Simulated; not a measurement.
Th20+, configuration [Xe] 4f14 5d2.

Calculated with a radial shooting solver on a logarithmic mesh with Libxc functionals: scalar-relativistic Kohn-Sham, BLYP, spin-polarised, spherical densities, finite nucleus; open shells are filled with parallel spins first (spin-orbit coupling, left out, can overturn this in heavy ions); Fermi nuclear charge, rms radius 5.7848 fm.

Energy parts (eV):
total: -715509.71
kinetic: 833706.33
electron-nucleus: -1773717.81
Hartree: 236425.81
exchange-correlation: -11924.04

Orbitals (lengths in bohr, moments of r in powers of bohr; <r^-3> diverges for s and p1/2; r(max) is where P^2 peaks):
orbital  occ.  eigenvalue (eV)       <r^4>  <r^-3>  <1/r>    r(max)
1s up       1        -110357.4   2.202e-07       -  117.9  0.008453
1s down     1        -110357.4   2.202e-07       -  117.9  0.008453
2s up       1        -20822.18  0.00003046       -  27.79   0.04996
2s down     1        -20821.67  0.00003046       -  27.79   0.04996
2p up       3        -17509.79  0.00002712   43300  23.49   0.04242
2p down     3        -17509.36  0.00002712   43300  23.49   0.04242
3s up       1        -5537.258    0.001075       -  10.27    0.1412
3s down     1        -5537.040    0.001075       -  10.27    0.1412
3p up       3        -4611.583    0.001260   10430  9.051    0.1433
3p down     3        -4611.345    0.001260   10430  9.051    0.1433
3d up       5        -3779.442   0.0009694    1182  8.421    0.1170
3d down     5        -3779.058   0.0009693    1182  8.421    0.1170
4s up       1        -1702.921     0.02178       -  4.484    0.3144
4s down     1        -1702.440     0.02178       -  4.484    0.3145
4p up       3        -1398.903     0.02975    2729  3.972    0.3348
4p down     3        -1398.441     0.02972    2728  3.972    0.3348
4d up       5        -1083.245     0.03716   281.9  3.595    0.3377
4d down     5        -1082.692     0.03706   281.9  3.595    0.3378
4f up       7        -745.5941     0.04227   62.83  3.260    0.2941
4f down     7        -744.9809     0.04198   62.91  3.262    0.2941
5s up       1        -676.3671      0.3423       -  2.090    0.6472
5s down     1        -673.6389      0.3403       -  2.096    0.6460
5p up       3        -575.7516      0.5004   729.9  1.857    0.7091
5p down     3        -572.6142      0.4990   734.4  1.862    0.7078
5d up       2        -463.4381      0.7749   70.36  1.635    0.7794
5d down     0        -460.1204      0.7780   70.57  1.636    0.7782

The highest occupied level is 5d up at -463.44 eV. For comparison, the ionisation energy in NIST's Atomic Spectra Database is 480 eV (theoretical). In exact Kohn-Sham theory the highest level is minus the ionisation energy, but local and semilocal functionals leave it too shallow, through self-interaction and a potential that decays too fast; potentials with the right tail come closer. The spin density at the nucleus is -46.34 e/bohr^3 (1s -1.02, 2s -9.09, 3s 0.52, 4s 7.81, 5s -44.57). The electron density at the nucleus is 5.73e+06 e/bohr^3 (large components only). Spin moment in Bohr magnetons: 2. The density falls to 0.001 e/bohr^3 at r = 1.76 bohr. Summed over all electrons, <r^2> = 11.42 bohr^2, which gives a Langevin (diamagnetic) susceptibility term of -9.04 x 10^-6 cm^3/mol.

The run behind this took 0.29 s on one thread (processor not recorded).
